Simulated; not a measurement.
Tc3+, 40 electrons, occupied as [Ar] 3d10 4s2 4p5 4d4 4f1 (not the ground configuration).

Calculated with a radial shooting solver on a logarithmic mesh with Libxc functionals: scalar-relativistic Kohn-Sham, r2SCAN, spin-polarised, spherical densities, finite nucleus; open shells are filled with parallel spins first (spin-orbit coupling, left out, can overturn this in heavy ions); meta-GGA in the generalised Kohn-Sham scheme; Fermi nuclear charge, rms radius 4.4112 fm.

Energy parts (eV):
total: -116518.316
kinetic: 120321.079
electron-nucleus: -279230.700
Hartree: 45862.443
exchange-correlation: -3471.138

Orbitals (lengths in bohr, moments of r in powers of bohr; <r^-3> diverges for s and p1/2; r(max) is where P^2 peaks):
| orbital | occ. | eigenvalue (eV) | <r> | r(max) | <r^-3> | <1/r> |
|---|---|---|---|---|---|---|
| 1s up | 1 | -20955.85 | 0.03429 | 0.02228 | - | 44.70 |
| 1s down | 1 | -20955.58 | 0.03429 | 0.02228 | - | 44.70 |
| 2s up | 1 | -3038.544 | 0.1495 | 0.1261 | - | 10.10 |
| 2s down | 1 | -3037.501 | 0.1495 | 0.1261 | - | 10.10 |
| 2p up | 3 | -2721.296 | 0.1304 | 0.1009 | 2770 | 9.793 |
| 2p down | 3 | -2720.368 | 0.1304 | 0.1009 | 2771 | 9.795 |
| 3s up | 1 | -568.7307 | 0.4141 | 0.3715 | - | 3.494 |
| 3s down | 1 | -568.2235 | 0.4142 | 0.3717 | - | 3.491 |
| 3p up | 3 | -463.6625 | 0.4154 | 0.3651 | 470.6 | 3.320 |
| 3p down | 3 | -462.9890 | 0.4154 | 0.3654 | 469.6 | 3.317 |
| 3d up | 5 | -294.2360 | 0.3986 | 0.3119 | 62.71 | 3.084 |
| 3d down | 5 | -293.1338 | 0.3983 | 0.3123 | 62.65 | 3.083 |
| 4s up | 1 | -116.3544 | 1.046 | 0.9481 | - | 1.300 |
| 4s down | 1 | -110.3411 | 1.041 | 0.9404 | - | 1.312 |
| 4p up | 3 | -86.9198 | 1.141 | 1.015 | 72.58 | 1.174 |
| 4p down | 2 | -80.6071 | 1.135 | 1.007 | 74.48 | 1.184 |
| 4d up | 4 | -43.8808 | 1.424 | 1.197 | 6.630 | 0.9200 |
| 4d down | 0 | -37.1187 | 1.429 | 1.186 | 6.783 | 0.9243 |
| 5s up | 0 | -31.4107 | 2.496 | 2.291 | - | 0.5264 |
| 5p up | 0 | -24.2981 | 2.904 | 2.650 | 11.76 | 0.4467 |
| 4f up | 1 | -12.5391 | 3.442 | 2.972 | 0.1195 | 0.3596 |

The highest occupied level is 4f up at -12.539 eV. The configuration is held as typed, so some empty levels lie below it. The spin density at the nucleus is -4.035 e/bohr^3 (1s -0.777, 2s -1.547, 3s 2.252, 4s -3.962). The density falls to 0.001 e/bohr^3 at r = 4.15 bohr. The electron density at the nucleus is 1.022e+05 e/bohr^3 (large components only). Summed over all electrons, <r^2> = 36.92 bohr^2, which gives a Langevin (diamagnetic) susceptibility term of -29.2 x 10^-6 cm^3/mol.

Time and hardware: the calculation behind this needed 0.18 s on one thread (processor not recorded).
